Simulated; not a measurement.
**Question.** Name a neutral molecule of Al, C, N, Si and H with size of the dipole moment (ωB97M-V/def2-TZVPP) between 1.75 and 2.05 D and HOMO–LUMO gap (B3LYP/def2-TZVPP) between 4.75 and 5.05 eV (PBE0-D4/def2-TZVP geometry).

**Answer.** `N[CH]([AlH2])[SiH3]` (1.86 D, 5.02 eV); `[AlH2][CH]1N[SiH2]1` (2.01 D, 4.87 eV); `[SiH3][CH]1[NH][AlH]1` (1.95 D, 5.02 eV). Other molecules can fit too; these were computed, each in one conformer that needn't be the lowest.

B3LYP here is the variant with VWN-RPA as its local correlation; programs differ in this.

Wall-clock times of runs on species here: PBE0-D4/def2-TZVP vibrational analysis (2 runs), 2.3 to 2.9 min each. They ran on 2 threads of Arm Neoverse V2 or Intel Xeon at 2.6 GHz. Shared hosts; development build.
